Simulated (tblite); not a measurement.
Compound: C₅H₄NO₄ (charge -1).
Numbering: `[N:1]#[C:2][C@H:3]([CH2:4][O:5][CH:6]=[O:7])[C:8](=[O:9])[O-:10]` (hydrogens: H11 on C3; H12, H13 on C4; H14 on C6)

The geometry is computed with GFN2-xTB (gas phase).

(1) List the bond lengths, angles and torsions at this level.

## Answers

(1) 
```tsv
bond	length (Å)	order
N1≡C2	1.152	triple
C2–C3	1.415	single
C3–C4	1.513	single
C4–O5	1.448	single
O5–C6	1.304	single
C6=O7	1.201	double
C3–C8	1.707	single
C8=O9	1.214	double
C8–O10	1.216	single
C3–H11	1.093	single
C4–H12	1.093	single
C4–H13	1.093	single
C6–H14	1.110	single
```

Orders are formal, as drawn. A selection of angles:
```tsv
angle	degrees
N1–C2–C3	178.0
C2–C3–C4	113.3
C2–C3–C8	106.9
C4–C3–C8	107.1
C3–C4–O5	112.0
C4–O5–C6	119.0
O5–C6–O7	129.0
C3–C8–O9	112.2
C3–C8–O10	112.9
O9–C8–O10	134.9
```

Dihedral angles: C2–C3–C4–O5 55° (synclinal); C3–C4–O5–C6 105° (anticlinal); C4–O5–C6–O7 4° (synperiplanar); C2–C3–C8–O9 -93° (anticlinal).

The 3 C–C bonds span 1.415 Å (C2–C3, drawn single) to 1.707 Å (C3–C8, drawn single), a spread of 0.292 Å. C8 (carboxylate carbon) is planar (angles 134.9°, 112.9° and 112.2°, sum 360.0°, 0.01 Å off the plane of its three neighbours). The 5 C–O bonds span 1.201 Å (C6=O7, drawn double) to 1.448 Å (C4–O5, drawn single), a spread of 0.247 Å. Of the pairs four or more bonds apart, O7···H12 is among the closest relative to their van der Waals radii: 2.37 Å, 87 % of the sum of Bondi's values. C6 (ester carbonyl carbon) is planar (angles 129.0°, 122.6° and 108.3°, sum 360.0°, 0.01 Å off the plane of its three neighbours).

Point group: C1 (no symmetry element, even within 0.4 Å). Its GFN2-xTB frequencies are all real (lowest 20 cm⁻¹). 3 starts were optimised and ended at 0.00, 0.48 and 1.85 kcal/mol (GFN2-xTB); the lowest of these is shown.

The run took 0.55 s of wall time on an Arm Neoverse V2 with one thread, shared host with 32 logical CPUs at a one-minute load of 28. That covers the optimisation of the geometry.

One conformer stands for the species.
